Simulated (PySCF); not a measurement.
PySCF input for C4H4, SMILES C1=CC=C1, PBE/def2-TZVPD. The structure is a stationary point at PBE0-D3(BJ)/def2-SVP.

```python
import numpy as np
from pyscf import gto, scf, dft, lo
from pyscf.data import radii
from pyscf.prop.polarizability import rks as pol

mol = gto.M(
    atom='''
    C     0.00000000    0.66798742    0.78386870
    C     0.00000000    0.66798741   -0.78386872
    C     0.00000000   -0.66798741    0.78386872
    C     0.00000000   -0.66798742   -0.78386870
    H     0.00000000    1.44107525    1.55357111
    H     0.00000000    1.44107522   -1.55357113
    H     0.00000000   -1.44107522    1.55357113
    H     0.00000000   -1.44107525   -1.55357111
    ''',
    basis='def2-TZVPD',
    charge=0,
    spin=0,
    symmetry=True,
    max_memory=1600,
    verbose=4,
)
mf = dft.RKS(mol, xc='pbe').density_fit(auxbasis='def2-universal-jkfit')
mf.grids.level = 3
mf.conv_tol = 1e-10
mf.max_cycle = 100
mf.kernel()
mf.analyze()

# [left out here: the lines that compute and print the populations, bond orders and multipoles]
```

Output:

```
[...]
MO #114 (B1g #9), energy= 1.97899512436958 occ= 0
MO #115 (Ag #22), energy= 2.05117958504759 occ= 0
MO #116 (B2u #21), energy= 2.13590722499864 occ= 0
MO #117 (Ag #23), energy= 2.14176702257323 occ= 0
MO #118 (B3g #19), energy= 2.15243278567155 occ= 0
MO #119 (B1u #21), energy= 2.20622409285166 occ= 0
MO #120 (B2u #22), energy= 2.33996228156975 occ= 0
MO #121 (B3u #10), energy= 2.35702008602875 occ= 0
MO #122 (Au #9), energy= 2.37314721116067 occ= 0
MO #123 (B1u #22), energy= 2.37669117857116 occ= 0
MO #124 (Ag #24), energy= 2.4201435174798 occ= 0
MO #125 (B3u #11), energy= 2.44724486506435 occ= 0
MO #126 (B1u #23), energy= 2.52123939618102 occ= 0
MO #127 (B3g #20), energy= 2.54726737212356 occ= 0
MO #128 (B2u #23), energy= 2.57625258517974 occ= 0
MO #129 (B3u #12), energy= 2.63180535730022 occ= 0
MO #130 (B2g #10), energy= 2.66253494032921 occ= 0
MO #131 (B1g #10), energy= 2.67561972800696 occ= 0
MO #132 (Ag #25), energy= 2.73289020683012 occ= 0
MO #133 (B3g #21), energy= 2.76277713076637 occ= 0
MO #134 (B2u #24), energy= 2.77756115217317 occ= 0
MO #135 (Ag #26), energy= 2.82580443768735 occ= 0
MO #136 (B3g #22), energy= 2.87913967657011 occ= 0
MO #137 (B1u #24), energy= 2.88675499010683 occ= 0
MO #138 (B2g #11), energy= 2.9223110213196 occ= 0
MO #139 (Ag #27), energy= 2.95240565762386 occ= 0
MO #140 (B1g #11), energy= 3.00155921629961 occ= 0
MO #141 (B1u #25), energy= 3.01982013766609 occ= 0
MO #142 (B3g #23), energy= 3.06142769600342 occ= 0
MO #143 (B2u #25), energy= 3.06379324676226 occ= 0
MO #144 (Ag #28), energy= 3.08191369867029 occ= 0
MO #145 (Au #10), energy= 3.11834663772036 occ= 0
MO #146 (B2g #12), energy= 3.14129906802391 occ= 0
MO #147 (Au #11), energy= 3.16379869469784 occ= 0
MO #148 (B1u #26), energy= 3.18716506833407 occ= 0
MO #149 (B3u #13), energy= 3.19157222348889 occ= 0
MO #150 (B1g #12), energy= 3.23573147326488 occ= 0
MO #151 (B2u #26), energy= 3.25547914019866 occ= 0
MO #152 (B3u #14), energy= 3.33556059767919 occ= 0
MO #153 (B3g #24), energy= 3.35073812915198 occ= 0
MO #154 (B1u #27), energy= 3.40951242520511 occ= 0
MO #155 (B2u #27), energy= 3.430039673609 occ= 0
MO #156 (B1g #13), energy= 3.50252111225302 occ= 0
MO #157 (B2g #13), energy= 3.56400927288192 occ= 0
MO #158 (B3g #25), energy= 3.58645331397667 occ= 0
MO #159 (B1u #28), energy= 3.6385463014007 occ= 0
MO #160 (B2u #28), energy= 3.76872343824897 occ= 0
MO #161 (Au #12), energy= 3.76980744609825 occ= 0
MO #162 (B2g #14), energy= 3.77703204518291 occ= 0
MO #163 (Ag #29), energy= 3.7934779804145 occ= 0
MO #164 (B3g #26), energy= 4.0402680933021 occ= 0
MO #165 (Ag #30), energy= 4.11726222469904 occ= 0
MO #166 (Au #13), energy= 4.19623856980043 occ= 0
MO #167 (B1g #14), energy= 4.23957013158609 occ= 0
MO #168 (Ag #31), energy= 4.2601921416639 occ= 0
MO #169 (B1u #29), energy= 4.32614098179293 occ= 0
MO #170 (B2u #29), energy= 4.35754776484913 occ= 0
MO #171 (Au #14), energy= 4.39416266918374 occ= 0
MO #172 (B3g #27), energy= 4.48896235645467 occ= 0
MO #173 (B2u #30), energy= 4.6274227536652 occ= 0
MO #174 (B1u #30), energy= 4.66368474057847 occ= 0
MO #175 (B3g #28), energy= 4.80627974693573 occ= 0
MO #176 (B1u #31), energy= 4.85043090840133 occ= 0
MO #177 (B2u #31), energy= 4.86889872605863 occ= 0
MO #178 (B3g #29), energy= 5.03997777848864 occ= 0
MO #179 (B3g #30), energy= 5.61378518213361 occ= 0
MO #180 (Ag #32), energy= 22.024334420055 occ= 0
MO #181 (B1u #32), energy= 22.2203348811945 occ= 0
MO #182 (B3g #31), energy= 22.520089062327 occ= 0
MO #183 (B2u #32), energy= 22.5733784869497 occ= 0
 ** Mulliken pop on meta-lowdin orthogonal AOs  **
 ** Mulliken pop  **
pop of  0 C 1s            1.99985
pop of  0 C 2s            1.02833
pop of  0 C 3s            0.00325
pop of  0 C 4s            0.00046
pop of  0 C 5s            0.00026
pop of  0 C 6s            0.00015
pop of  0 C 2px           0.99017
pop of  0 C 2py           1.07886
pop of  0 C 2pz           1.00037
pop of  0 C 3px           0.00186
pop of  0 C 3py           0.00332
pop of  0 C 3pz           0.00305
pop of  0 C 4px           0.00007
pop of  0 C 4py           0.00103
pop of  0 C 4pz           0.00030
pop of  0 C 3dxy          0.00077
pop of  0 C 3dyz          0.00067
pop of  0 C 3dz^2         0.00111
pop of  0 C 3dxz          0.00194
pop of  0 C 3dx2-y2       0.00226
pop of  0 C 4dxy          0.00008
pop of  0 C 4dyz          0.00095
pop of  0 C 4dz^2         0.00025
pop of  0 C 4dxz          0.00077
pop of  0 C 4dx2-y2       0.00031
pop of  0 C 5dxy          0.00010
pop of  0 C 5dyz          0.00052
pop of  0 C 5dz^2         0.00020
pop of  0 C 5dxz          0.00178
pop of  0 C 5dx2-y2       0.00019
pop of  0 C 4f-3          0.00062
pop of  0 C 4f-2          0.00011
pop of  0 C 4f-1          0.00044
pop of  0 C 4f+0          0.00023
pop of  0 C 4f+1          0.00015
pop of  0 C 4f+2          0.00071
pop of  0 C 4f+3          0.00017
pop of  1 C 1s            1.99985
pop of  1 C 2s            1.02833
pop of  1 C 3s            0.00325
pop of  1 C 4s            0.00046
pop of  1 C 5s            0.00026
pop of  1 C 6s            0.00015
pop of  1 C 2px           0.99017
pop of  1 C 2py           1.07886
pop of  1 C 2pz           1.00037
pop of  1 C 3px           0.00186
pop of  1 C 3py           0.00332
pop of  1 C 3pz           0.00305
pop of  1 C 4px           0.00007
pop of  1 C 4py           0.00103
pop of  1 C 4pz           0.00030
pop of  1 C 3dxy          0.00077
pop of  1 C 3dyz          0.00067
pop of  1 C 3dz^2         0.00111
pop of  1 C 3dxz          0.00194
pop of  1 C 3dx2-y2       0.00226
pop of  1 C 4dxy          0.00008
pop of  1 C 4dyz          0.00095
pop of  1 C 4dz^2         0.00025
pop of  1 C 4dxz          0.00077
pop of  1 C 4dx2-y2       0.00031
pop of  1 C 5dxy          0.00010
pop of  1 C 5dyz          0.00052
pop of  1 C 5dz^2         0.00020
pop of  1 C 5dxz          0.00178
pop of  1 C 5dx2-y2       0.00019
pop of  1 C 4f-3          0.00062
pop of  1 C 4f-2          0.00011
pop of  1 C 4f-1          0.00044
pop of  1 C 4f+0          0.00023
pop of  1 C 4f+1          0.00015
pop of  1 C 4f+2          0.00071
pop of  1 C 4f+3          0.00017
pop of  2 C 1s            1.99985
pop of  2 C 2s            1.02833
pop of  2 C 3s            0.00325
pop of  2 C 4s            0.00046
pop of  2 C 5s            0.00026
pop of  2 C 6s            0.00015
pop of  2 C 2px           0.99017
pop of  2 C 2py           1.07886
pop of  2 C 2pz           1.00037
pop of  2 C 3px           0.00186
pop of  2 C 3py           0.00332
pop of  2 C 3pz           0.00305
pop of  2 C 4px           0.00007
pop of  2 C 4py           0.00103
pop of  2 C 4pz           0.00030
pop of  2 C 3dxy          0.00077
pop of  2 C 3dyz          0.00067
pop of  2 C 3dz^2         0.00111
pop of  2 C 3dxz          0.00194
pop of  2 C 3dx2-y2       0.00226
pop of  2 C 4dxy          0.00008
pop of  2 C 4dyz          0.00095
pop of  2 C 4dz^2         0.00025
pop of  2 C 4dxz          0.00077
pop of  2 C 4dx2-y2       0.00031
pop of  2 C 5dxy          0.00010
pop of  2 C 5dyz          0.00052
pop of  2 C 5dz^2         0.00020
pop of  2 C 5dxz          0.00178
pop of  2 C 5dx2-y2       0.00019
pop of  2 C 4f-3          0.00062
pop of  2 C 4f-2          0.00011
pop of  2 C 4f-1          0.00044
pop of  2 C 4f+0          0.00023
pop of  2 C 4f+1          0.00015
pop of  2 C 4f+2          0.00071
pop of  2 C 4f+3          0.00017
pop of  3 C 1s            1.99985
pop of  3 C 2s            1.02833
pop of  3 C 3s            0.00325
pop of  3 C 4s            0.00046
pop of  3 C 5s            0.00026
pop of  3 C 6s            0.00015
pop of  3 C 2px           0.99017
pop of  3 C 2py           1.07886
pop of  3 C 2pz           1.00037
pop of  3 C 3px           0.00186
pop of  3 C 3py           0.00332
pop of  3 C 3pz           0.00305
pop of  3 C 4px           0.00007
pop of  3 C 4py           0.00103
pop of  3 C 4pz           0.00030
pop of  3 C 3dxy          0.00077
pop of  3 C 3dyz          0.00067
pop of  3 C 3dz^2         0.00111
pop of  3 C 3dxz          0.00194
pop of  3 C 3dx2-y2       0.00226
pop of  3 C 4dxy          0.00008
pop of  3 C 4dyz          0.00095
pop of  3 C 4dz^2         0.00025
pop of  3 C 4dxz          0.00077
pop of  3 C 4dx2-y2       0.00031
pop of  3 C 5dxy          0.00010
pop of  3 C 5dyz          0.00052
pop of  3 C 5dz^2         0.00020
pop of  3 C 5dxz          0.00178
pop of  3 C 5dx2-y2       0.00019
pop of  3 C 4f-3          0.00062
pop of  3 C 4f-2          0.00011
pop of  3 C 4f-1          0.00044
pop of  3 C 4f+0          0.00023
pop of  3 C 4f+1          0.00015
pop of  3 C 4f+2          0.00071
pop of  3 C 4f+3          0.00017
pop of  4 H 1s            0.86321
pop of  4 H 2s            0.00420
pop of  4 H 3s            0.00275
pop of  4 H 2px           0.00140
pop of  4 H 2py           0.00048
pop of  4 H 2pz           0.00053
pop of  4 H 3px           0.00062
pop of  4 H 3py           0.00066
pop of  4 H 3pz           0.00050
pop of  5 H 1s            0.86321
pop of  5 H 2s            0.00420
pop of  5 H 3s            0.00275
pop of  5 H 2px           0.00140
pop of  5 H 2py           0.00048
pop of  5 H 2pz           0.00053
pop of  5 H 3px           0.00062
pop of  5 H 3py           0.00066
pop of  5 H 3pz           0.00050
pop of  6 H 1s            0.86321
pop of  6 H 2s            0.00420
pop of  6 H 3s            0.00275
pop of  6 H 2px           0.00140
pop of  6 H 2py           0.00048
pop of  6 H 2pz           0.00053
pop of  6 H 3px           0.00062
pop of  6 H 3py           0.00066
pop of  6 H 3pz           0.00050
pop of  7 H 1s            0.86321
pop of  7 H 2s            0.00420
pop of  7 H 3s            0.00275
pop of  7 H 2px           0.00140
pop of  7 H 2py           0.00048
pop of  7 H 2pz           0.00053
pop of  7 H 3px           0.00062
pop of  7 H 3py           0.00066
pop of  7 H 3pz           0.00050
 [note: PySCF takes these on meta-Lowdin orbitals]
 ** Mulliken atomic charges  **
charge of    0C =     -0.12564
charge of    1C =     -0.12564
charge of    2C =     -0.12564
charge of    3C =     -0.12564
charge of    4H =      0.12564
charge of    5H =      0.12564
charge of    6H =      0.12564
charge of    7H =      0.12564
Dipole moment(X, Y, Z, Debye):  0.00000,  0.00000, -0.00000
Mulliken charges [-0.2473 -0.2473 -0.2473 -0.2473  0.2473  0.2473  0.2473  0.2473] spin [0. 0. 0. 0. 0. 0. 0. 0.]
lowdin charges [-0.0845 -0.0845 -0.0845 -0.0845  0.0845  0.0845  0.0845  0.0845] spin [0. 0. 0. 0. 0. 0. 0. 0.]
meta_lowdin charges [-0.1256 -0.1256 -0.1256 -0.1256  0.1256  0.1256  0.1256  0.1256] spin [0. 0. 0. 0. 0. 0. 0. 0.]
IAO charges [-0.156 -0.156 -0.156 -0.156  0.156  0.156  0.156  0.156] spin [0. 0. 0. 0. 0. 0. 0. 0.]
bond order C1-C2: Mayer 1.005, Wiberg (Lowdin) 1.193
bond order C1-C3: Mayer 1.928, Wiberg (Lowdin) 1.975
bond order C2-C3: Mayer -0.056, Wiberg (Lowdin) 0.665
bond order C1-C4: Mayer -0.056, Wiberg (Lowdin) 0.665
bond order C2-C4: Mayer 1.928, Wiberg (Lowdin) 1.975
bond order C3-C4: Mayer 1.005, Wiberg (Lowdin) 1.193
bond order C1-H5: Mayer 0.839, Wiberg (Lowdin) 0.865
bond order C2-H5: Mayer -0.003, Wiberg (Lowdin) 0.124
bond order C3-H5: Mayer 0.047, Wiberg (Lowdin) 0.208
bond order C1-H6: Mayer -0.003, Wiberg (Lowdin) 0.124
bond order C2-H6: Mayer 0.839, Wiberg (Lowdin) 0.865
bond order C4-H6: Mayer 0.047, Wiberg (Lowdin) 0.208
bond order C1-H7: Mayer 0.047, Wiberg (Lowdin) 0.208
bond order C3-H7: Mayer 0.839, Wiberg (Lowdin) 0.865
bond order C4-H7: Mayer -0.003, Wiberg (Lowdin) 0.124
bond order C2-H8: Mayer 0.047, Wiberg (Lowdin) 0.208
bond order C3-H8: Mayer -0.003, Wiberg (Lowdin) 0.124
bond order C4-H8: Mayer 0.839, Wiberg (Lowdin) 0.865
dipole / D [ 0.  0. -0.] traceless quadrupole (Buckingham) / D A [[-4.9413  0.      0.    ]
 [ 0.      3.6048  0.    ]
 [ 0.      0.      1.3365]]
ESP charges [-0.1405 -0.1405 -0.1405 -0.1405  0.1405  0.1405  0.1405  0.1405]
Isotropic polarizability 45.5712864969
Polarizability anisotropy 18.5573589374
```

The calculation finished and met its thresholds.

Cost: very roughly 18 core-seconds.
